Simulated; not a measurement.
All-electron atom: Np in [Rn] 5f3 6d2 7s2 (not the ground configuration).

All-electron calculation, Dirac Kohn-Sham, PBEsol, spin-unpolarised, spherical densities, point nucleus; open shells fill j = l - 1/2 first. Program: a radial shooting solver on a logarithmic mesh with Libxc functionals.

Energy parts (eV):
part                       energy
total                  -785656.64
kinetic                 970123.40
electron-nucleus      -2034800.58
Hartree                 292110.68
exchange-correlation    -13090.14

Orbitals (lengths in bohr, moments of r in powers of bohr):
1s1/2: occ. 2; eigenvalue (eV) -118904.7; <r^2> 0.0002535; small-component weight 1.31e-01
2s1/2: occ. 2; eigenvalue (eV) -22301.16; <r^2> 0.003730; small-component weight 3.09e-02
2p1/2: occ. 2; eigenvalue (eV) -21506.84; <r^2> 0.002566; small-component weight 3.10e-02
2p3/2: occ. 4; eigenvalue (eV) -17466.84; <r^2> 0.003730; small-component weight 2.61e-02
3s1/2: occ. 2; eigenvalue (eV) -5652.987; <r^2> 0.02414; small-component weight 1.06e-02
3p1/2: occ. 2; eigenvalue (eV) -5293.085; <r^2> 0.02168; small-component weight 1.06e-02
3p3/2: occ. 4; eigenvalue (eV) -4359.567; <r^2> 0.02779; small-component weight 9.12e-03
3d3/2: occ. 4; eigenvalue (eV) -3794.127; <r^2> 0.02082; small-component weight 9.02e-03
3d5/2: occ. 6; eigenvalue (eV) -3605.952; <r^2> 0.02244; small-component weight 8.66e-03
4s1/2: occ. 2; eigenvalue (eV) -1453.235; <r^2> 0.1117; small-component weight 3.87e-03
4p1/2: occ. 2; eigenvalue (eV) -1290.861; <r^2> 0.1114; small-component weight 3.77e-03
4p3/2: occ. 4; eigenvalue (eV) -1046.021; <r^2> 0.1387; small-component weight 3.21e-03
4d3/2: occ. 4; eigenvalue (eV) -788.7902; <r^2> 0.1377; small-component weight 3.00e-03
4d5/2: occ. 6; eigenvalue (eV) -743.9401; <r^2> 0.1464; small-component weight 2.86e-03
4f5/2: occ. 6; eigenvalue (eV) -405.6506; <r^2> 0.1392; small-component weight 2.52e-03
4f7/2: occ. 8; eigenvalue (eV) -393.8505; <r^2> 0.1434; small-component weight 2.47e-03
5s1/2: occ. 2; eigenvalue (eV) -328.4773; <r^2> 0.4767; small-component weight 1.26e-03
5p1/2: occ. 2; eigenvalue (eV) -264.9326; <r^2> 0.5169; small-component weight 1.16e-03
5p3/2: occ. 4; eigenvalue (eV) -205.9825; <r^2> 0.6437; small-component weight 9.70e-04
5d3/2: occ. 4; eigenvalue (eV) -113.1192; <r^2> 0.8093; small-component weight 7.76e-04
5d5/2: occ. 6; eigenvalue (eV) -104.3170; <r^2> 0.8630; small-component weight 7.34e-04
5f5/2: occ. 3; eigenvalue (eV) -7.4622; <r^2> 2.156; small-component weight 3.48e-04
5f7/2: occ. 0; eigenvalue (eV) -6.4213; <r^2> 2.293; small-component weight 3.32e-04
6s1/2: occ. 2; eigenvalue (eV) -52.1785; <r^2> 2.268; small-component weight 3.16e-04
6p1/2: occ. 2; eigenvalue (eV) -33.3770; <r^2> 2.830; small-component weight 2.54e-04
6p3/2: occ. 4; eigenvalue (eV) -23.3285; <r^2> 3.739; small-component weight 1.94e-04
6d3/2: occ. 2; eigenvalue (eV) -3.2978; <r^2> 9.971; small-component weight 7.65e-05
6d5/2: occ. 0; eigenvalue (eV) -2.6782; <r^2> 11.44; small-component weight 6.69e-05
7s1/2: occ. 2; eigenvalue (eV) -4.6123; <r^2> 16.82; small-component weight 4.08e-05

The highest occupied level is 6d3/2 at -3.298 eV. The configuration is held as typed, so some empty levels lie below it. Summed over all electrons, <r^2> = 103.1 bohr^2, which gives a Langevin (diamagnetic) susceptibility term of -81.6 x 10^-6 cm^3/mol. The density falls to 0.001 e/bohr^3 at r = 5.29 bohr.

The calculation behind this took 0.25 s (wall time) on one thread (processor not recorded).
